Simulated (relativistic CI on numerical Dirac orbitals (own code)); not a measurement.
One change at a time: Bk⁸³⁺

Base calculation: Dirac-Coulomb-Breit CI, separate exchange-only KLI orbitals for each configuration, a model potential for QED, unscaled Slater integrals.

Configuration list (outside the closed core [Ne]): 3s2.3p2, 3s2.3p.3d, 3s.3p3, 3s2.3d2, 3p4, 3s.3p2.3d, 3p2.3d2, 3s.3p.3d2, 3p3.3d, 3s2.3d.4s, 3s2.3d.4p, 3s2.3p.4s, 3s.3p.3d.4s, 3s2.3p.4p, 3p3.4s, 3s.3p.3d.4p. Levels of other configurations are missing.

Variants: (1) valence Slater integrals scaled by 0.9; (2) only the first 3 configurations. Shifts of the energy above 3s2.3p2 3P_0, in eV, for the lowest level and the first level of each name with at least 55 % of one term (blank where a level changes its place among those of its configuration and J or its character, or is not in the variant):

| Level | Base | Δ(1) | Δ(2) |
| --- | --- | --- | --- |
| 3s2.3p2 3P_0 | 0.00 | 0.00 | 0.00 |
| 3s2.3p2 3P_1 | 1356.08 | +1.81 | +0.27 |
| 3s2.3p2 1D_2 | 1368.19 | +0.52 | +0.80 |
| 3s2.3p.3d 3F°_2 | 1665.54 | +3.18 | -1.27 |
| 3s2.3p2 3P_2 | 2736.23 | +1.86 | +4.14 |
| 3s2.3p2 1S_0 | 2765.03 | -0.71 | +5.96 |
| 3s.3p3 3D°_3 | 2992.29 | +3.78 | -0.51 |
| 3s.3p3 3P°_0 | 3003.21 | +3.76 | +1.48 |
| 3s2.3p.3d 3P°_0 | 3092.89 | -2.62 | +1.12 |
| 3s.3p2.3d 5D_0 | 3263.74 | +7.46 |  |
| 3s2.3p.3d 3F°_4 | 3324.60 | +3.23 | +1.28 |
| 3s2.3p.3d 3D°_3 | 3367.61 | -1.27 | +2.68 |
| 3s2.3p.3d 1P°_1 | 3383.91 | -2.62 | +2.17 |
| 3s.3p2.3d 3G_5 | 3578.74 | +3.63 |  |

At this charge energies of transitions that change n are usually good to better than 1 %, and those within a shell (Δn = 0) to a few per cent.

Ionisation energy from the two ground configurations alone: base 13090.5 eV. The NIST ASD value (theoretical) is 13090 eV.

LS names give the leading component of a level, which can be under half, so a name can repeat, a term be missing and a line seem to break the LS rules.

Time and hardware: 3 timed runs behind this took 0.11 to 0.77 s of wall time each, on one thread (processor not recorded).
